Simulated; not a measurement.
Results of a calculation; reference values are marked as such.
Question: Neutral americium, 95 electrons, occupied as [Rn] 5f7 7s2. Code: a radial shooting solver on a logarithmic mesh with Libxc functionals. Model: Dirac Kohn-Sham, AM05, spin-unpolarised, spherical densities, finite nucleus; open shells are shared between the two j in proportion to 2j + 1; Fermi nuclear charge, rms radius 5.9048 fm. Some entries of the table are withheld. Estimate them.

| orbital | occ. | eigenvalue (hartree) | <r^2> (bohr^2) | <1/r> (bohr^-1) |
|---|---|---|---|---|
| 1s1/2 | 2 | -4593.381 | 0.0002394 | 129.7 |
| 2s1/2 | 2 | -868.5530 | 0.003506 | 33.04 |
| 2p1/2 | 2 | -839.6578 | 0.002394 | 33.06 |
| 2p3/2 | 4 | -674.6965 | 0.003554 | 23.65 |
| 3s1/2 | 2 | -221.4695 | 0.02270 | 11.98 |
| 3p1/2 | 2 | (1) | 0.02029 | 11.91 |
| 3p3/2 | 4 | (2) | 0.02637 | 9.413 |
| 3d3/2 | 4 | (3) | 0.01970 | 9.319 |
| 3d5/2 | 6 | (4) | 0.02131 | 8.833 |
| 4s1/2 | 2 | -57.40754 | 0.1045 | 5.145 |
| 4p1/2 | 2 | -51.25059 | 0.1037 | 5.040 |
| 4p3/2 | 4 | -41.08814 | 0.1305 | 4.181 |
| 4d3/2 | 4 | -31.23384 | 0.1288 | 4.006 |
| 4d5/2 | 6 | -29.38340 | 0.1371 | 3.834 |
| 4f5/2 | 6 | -16.39960 | 0.1282 | 3.581 |
| 4f7/2 | 8 | -15.90394 | 0.1322 | 3.517 |
| 5s1/2 | 2 | -12.88555 | 0.4395 | 2.310 |
| 5p1/2 | 2 | -10.42297 | 0.4734 | 2.200 |
| 5p3/2 | 4 | -7.91161 | 0.5971 | 1.875 |
| 5d3/2 | 4 | (5) | 0.7438 | 1.654 |
| 5d5/2 | 6 | (6) | 0.7967 | 1.587 |
| 6s1/2 | 2 | -1.85639 | 2.159 | 0.9636 |
| 6p1/2 | 2 | -1.14156 | 2.730 | 0.8504 |
| 6p3/2 | 4 | -0.74998 | 3.763 | 0.7083 |
| 7s1/2 | 2 | (7) | (8) | 0.3077 |
| 5f5/2 | 3 | -0.11517 | 2.293 | 1.026 |
| 5f7/2 | 4 | -0.07266 | 2.585 | 0.9876 |
| 6d3/2 | 0 | (9) | 15.10 | 0.3844 |
| 7p1/2 | 0 | -0.04753 | 36.41 | 0.2227 |
| 6d5/2 | 0 | (10) | 18.90 | 0.3476 |
| 7p3/2 | 0 | -0.02835 | 54.15 | 0.1832 |

Answer: 
(1) 3p1/2 eigenvalue (hartree): -208.0430
(2) 3p3/2 eigenvalue (hartree): -169.7184
(3) 3d3/2 eigenvalue (hartree): -148.2395
(4) 3d5/2 eigenvalue (hartree): -140.5976
(5) 5d3/2 eigenvalue (hartree): -4.28756
(6) 5d5/2 eigenvalue (hartree): -3.91372
(7) 7s1/2 eigenvalue (hartree): -0.14138
(8) 7s1/2 <r^2> (bohr^2): 18.83
(9) 6d3/2 eigenvalue (hartree): -0.05289
(10) 6d5/2 eigenvalue (hartree): -0.03760

Cost: the calculation behind this needed 0.22 s of wall time on one thread of Arm Neoverse V2. The host was shared with other jobs.
